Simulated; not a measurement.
`BC(O)[SiH3]` + `O[SiH]` → `[SiH]O[SiH3]` + `BCO` at 600 K and 1 bar (ligand exchange at the Si–C bond).

Gas-phase electronic energies from the program, PBE0-D4/def2-TZVP geometries. CCSD(T)/CBS is the MP2 limit (def2-TZVPP, def2-QZVPP) plus CCSD(T) − MP2 in def2-TZVPP, frozen cores. This one scheme is used for every species. One conformer a species, not always the lowest. Close contacts that the SMILES don't draw, and that count in the energies: O···B 1.68 Å in `BCO`.

```
       species  CCSD(T)/CBS energy (Eh)  H − E (kJ/mol)  S (J/(mol·K))
 `BC(O)[SiH3]`               -431.26840           263.3          417.6
      `O[SiH]`               -365.43832            81.5          278.0
`[SiH]O[SiH3]`               -655.75389           140.8          371.8
         `BCO`               -140.98918           205.8          315.6
```

H − E and S are ideal-gas, rigid-rotor, harmonic terms from PBE0-D4/def2-TZVP, for one conformer and one mirror image of each species. 1 Eh = 2625.50 kJ/mol, R = 8.31446 J/(mol·K).

**Question.** By hand: ΔE, ΔH, ΔS and ΔG.

**Answer.** ΔE = (-655.75389) + (-140.98918) − (-431.26840) − (-365.43832) = -0.03635 Eh = -95.4 kJ/mol. Δ(H − E) = 140.8 + 205.8 − 263.3 − 81.5 = 1.8, so ΔH = -93.6 kJ/mol. ΔS = 371.8 + 315.6 − 417.6 − 278.0 = -8.2 J/(mol·K). ΔG = -93.6 − 600 × (-8.2)/1000 = -88.7 kJ/mol.

**Question.** By hand: the equilibrium constant, and the temperature at which ΔG would vanish if ΔH and ΔS stayed fixed.

**Answer.** log₁₀ K = −ΔG/(RT ln 10) = 7.7. ΔG = 0 at ΔH/ΔS = 11415 K, far beyond where these terms or the molecules hold.

The number of gas molecules stays the same, so ΔS is small and ΔH decides. A doubt of 5 kJ/mol in ΔE shifts log₁₀ K by 0.4 here. Other conformers and mirror images would add mixing entropy, several J/(mol·K) or more a flexible species. These are equilibria of isolated gas molecules and say nothing of rates. Largest T1 diagnostic: 0.016 (customary marks: 0.02 for closed shells, 0.045 for open ones).

Wall times of runs on species here (4 to 11 atoms): PBE0-D4/def2-TZVPP single point (4 runs), 0.3 to 4.1 s each on 2 to 4 threads; CCSD(T)/def2-QZVPP single point, 8.5 s on 4 threads; MP2/def2-QZVPP single point (3 runs), 10 to 31 s each on 2 threads; PBE0-D4/def2-TZVP relaxation (4 runs), 2.1 to 60 s each on 2 to 4 threads; CCSD(T)/def2-TZVPP single point (4 runs), 1 s to 7.9 min each on 2 to 4 threads; PBE0-D4/def2-TZVP vibrational analysis (4 runs), 6 s to 3.1 min each on 2 to 4 threads. They ran on Arm Neoverse V1 or Arm Neoverse V2 (where recorded). Some hosts were shared, so the times are rough. The program was a development build.
